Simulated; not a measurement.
`C#C[SiH2][GeH3]` → `C#C[SiH3]` + `[GeH2]`  (germylene loss)

Computed with an electronic-structure code on PBE0-D4/def2-TZVP structures; ΔE is electronic, products minus reactants. CCSD(T)/CBS is the MP2 limit (def2-TZVPP, def2-QZVPP) plus CCSD(T) − MP2 in def2-TZVPP, frozen cores. DFT in def2-TZVPP. B3LYP here is the variant with VWN-RPA as its local correlation; programs differ in this. For Ge outer-core shells are correlated without core-valence functions, which leaves a few kJ/mol of doubt a bond. Scalar relativity is left out up to krypton.

CCSD(T)/CBS gives +187.3 kJ/mol.

Task: Another level gave +172.0 kJ/mol. Which?
A. r2SCAN0-D4/def2-TZVPP
B. B3LYP-D4/def2-TZVPP
C. BLYP/def2-TZVPP
D. LDA (SPW92)/def2-TZVPP

Result: B. B3LYP-D4 172.0, r2SCAN0-D4 205.2, BLYP 146.4, LDA (SPW92) 229.0 kJ/mol.

Largest T1 diagnostic among the species: 0.013.

From BLYP to BHLYP (50 % exact exchange), in def2-TZVPP and without D4, ΔE moves by +21.7 kJ/mol. In def2-TZVPP, CCSD(T) changes the Hartree–Fock value by +40.5 kJ/mol (the triples alone add +6.0 kJ/mol) and MP2 changes it by +54.3 kJ/mol. At CCSD(T), def2-SVP lies −12.3 kJ/mol from the extrapolated value and def2-TZVPP +2.4 kJ/mol.

CCSD(T)/CBS has its own doubt, a few kJ/mol and more with outer-core shells, so smaller differences from it don't rank the levels.

Wall-clock times of runs on species here (3 to 10 atoms): CCSD(T)/def2-SVP single point (3 runs), 0.55 to 4.7 s each on 2 to 4 threads; r2SCAN0-D4/def2-TZVPP single point (3 runs), 1.1 to 4.4 s each on 2 to 4 threads; CCSD(T)/def2-QZVPP single point, 6.5 s on 2 threads; PBE0-D4/def2-TZVP vibrational analysis (3 runs), 3 s to 2 min each on 2 to 4 threads. The processor wasn't recorded. The program was a development build.
